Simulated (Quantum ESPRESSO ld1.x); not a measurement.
The numbers below are computed, except where a source is named.
The table gives one normalised radial function P(r) = r R(r) of Th3+ in [Rn] 5f1 (r in bohr). Level of theory: non-relativistic Kohn-Sham, PBE, spin-unpolarised, spherical densities, point nucleus; relativity is left out, which matters for an element this heavy (ld1.x of Quantum ESPRESSO 7.5).

| r | P |
|---|---|
| 0.001565 | 0.0001 |
| 0.002104 | 0.0002 |
| 0.002829 | 0.0005 |
| 0.003804 | 0.0011 |
| 0.005114 | 0.0025 |
| 0.006875 | 0.0059 |
| 0.00917 | 0.0130 |
| 0.01233 | 0.0288 |
| 0.01658 | 0.0618 |
| 0.02229 | 0.1270 |
| 0.02996 | 0.2465 |
| 0.04028 | 0.4431 |
| 0.05416 | 0.7164 |
| 0.07282 | 0.9969 |
| 0.0979 | 1.1010 |
| 0.1306 | 0.7881 |
| 0.1756 | -0.0720 |
| 0.236 | -1.1661 |
| 0.3173 | -1.8208 |
| 0.4266 | -1.6289 |
| 0.5736 | -0.9186 |
| 0.7712 | -0.3173 |
| 1.037 | -0.0611 |
| 1.394 | -0.0057 |
| 1.859 | -0.0002 |
| 2.5 | 0.0000 |
| 3.361 | 0.0000 |
| 4.519 | 0.0000 |
| 6.075 | 0.0000 |

Which n and l does it have? It may be an empty orbital.

Answer. n = 4, l = 2: the number of nodes gives n - l - 1 = 1, the rise at small r (about r^(l+1)) gives l, and the extent must fit the shell. The curve is that of 4d. 4d: eigenvalue -695.31 eV, 1 radial node at r = 0.172 bohr, <r> = 0.374 bohr, 90 % of the charge inside 0.552 bohr.

Run time: the calculation behind this took 0.94 s of wall time on one thread (processor not recorded).
